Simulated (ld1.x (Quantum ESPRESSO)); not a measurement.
# Sr: excitation energies, all-electron against ultrasoft

strontium (Sr), ultrasoft, made with ld1.x (Quantum ESPRESSO) 7.5 (PBEsol, scalar-relativistic). Core [Ar] 3d10, reference 4s2 4p6 4d0 5s2 5p0. Waves: 4s (bound): rcut 1.75, rcutus 2.00 bohr; 5s (bound): rcut 1.75, rcutus 2.00 bohr; 4p (bound): rcut 2.10, rcutus 2.40 bohr; 5p (bound, empty): rcut 2.10, rcutus 2.40 bohr; 4d (bound, empty): rcut 2.20, rcutus 2.90 bohr; 4d channel at 2.25 Ry: rcut 2.20, rcutus 2.90 bohr. Local part: all-electron potential smoothed inside 2.40 bohr (lloc = -2). Core correction: Bessel-smoothed model core, default radius (core density twice the valence density). Augmentation charge: built from norm-conserving waves at rcut, not smoothed further.

Energies are relative to the spin-unpolarised reference configuration 4s2 4p6 4d0 5s2 5p0; without spin polarisation the order of configurations can differ from experiment. Not all tests gave a result: test run stopped at test 7 of 7 (negative rho).

```tsv
valence configuration	charge	ΔE all-electron (eV)	error AE − PS (meV)
4s2 4p6 4d0 5s1 5p0	+1	5.896	+468
4s2 4p6 4d0 5s0 5p0	+2	16.791	+1516
4s2 4p6 4d0 5s1.5 5p0	+0.5	2.346	+178
4s2 4p5 4d0 5s2 5p0	+1	28.299	-1573
4s2 4p6 4d1 5s1 5p0	0	2.332	+829
4s2 4p6 4d0.5 5s1.5 5p0	0	1.149	+452
```

A Bessel basis up to 400 Ry misses an occupied level by 0.56 Ry, so cutoffs and ghosts were not judged. The potential misses its own reference levels by up to 1.4 eV, so it is not fit for use.

Timing: the run behind this took 2 s (wall time) on one thread (processor not recorded).
